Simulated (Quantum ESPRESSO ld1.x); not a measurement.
Values are calculated unless marked as measured or tabulated.
Question: The aim is neutral americium in [Rn] 5f7 7s2. This ld1.x (Quantum ESPRESSO 7.5) run was made with `OMP_NUM_THREADS=1 ld1.x < ld1.in > ld1.out`. Can the result be used? Name any fault.

```
 &input
    zed=95.0,
    iswitch=1,
    rel=1,
    dft='BLYP',
    config='[Rn] 5f7 7s',
    prefix='ld1',
    max_out_wfc=37,
    file_charge='ld1.rho',
 /
```

Output (excerpt):

```
     Program LD1 v.7.5 starts

 %%%%%%%%%%%%%%%%%%%%%%%%%%%%%%%%%%%%%%%%%%%%%%%%%%%%%%%%%%%%%%%%%%%%%%%%%%%%%%
     Error in routine el_config (17):
     no occupancy field?
 %%%%%%%%%%%%%%%%%%%%%%%%%%%%%%%%%%%%%%%%%%%%%%%%%%%%%%%%%%%%%%%%%%%%%%%%%%%%%%

     stopping ...
```

Answer: No (refused). The line at issue: config='[Rn] 5f7 7s'. The program stops in el_config with "no occupancy field?": each term needs its occupation. The sound input gives -30391.747 hartree.
